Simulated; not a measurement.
Reactions of C2H9NSSi (`CN(C)[SiH2]S`).

Gas-phase electronic energies from the program, PBE0-D4/def2-TZVP geometries. CCSD(T)/CBS adds triple-zeta CCSD(T) − MP2 to the extrapolated MP2 energy (def2 sets, frozen cores). This one scheme is used for every species. Functionals use def2-TZVPP. Open shells (•) are unrestricted, without spin–orbit coupling. Each species was taken in one conformer, which may not be the lowest.

| reaction | CCSD(T)/CBS(def2) (kJ/mol) |
| --- | --- |
| `CN(C)[SiH2]S` → `CNC` + `[SiH]S` | 224 |
| `CN(C)[SiH2]S` + H₂ → `CN(C)[SiH3]` + H₂S | ? |
| `CN(C)[SiH2]S` + `BNC` → `BN(C)[SiH2]S` + `CNC` | 24 |
| `CN(C)[SiH2]S` + `[OH][AlH2]` → `[AlH2][O][SiH2]S` + `CNC` | -60 |
| `CN(C)[SiH2]S` → `C[N]C`• + `[SiH2]S`• | 413 |

Question: Fill in the missing values. (Estimate.)

Answer: The calculation gave: `CN(C)[SiH2]S` + H₂ → `CN(C)[SiH3]` + H₂S: +54.8 kJ/mol.

Largest T1 diagnostic: 0.016, for `[SiH]S`.

Wall-clock times of runs on species here: PBE0-D4/def2-TZVP vibrational analysis (10 runs), 0.15 s to 2.3 min each. They ran on 2 to 4 threads of Arm Neoverse V2 or Intel Xeon Platinum 8581C (where recorded). Some shared hosts; development build.
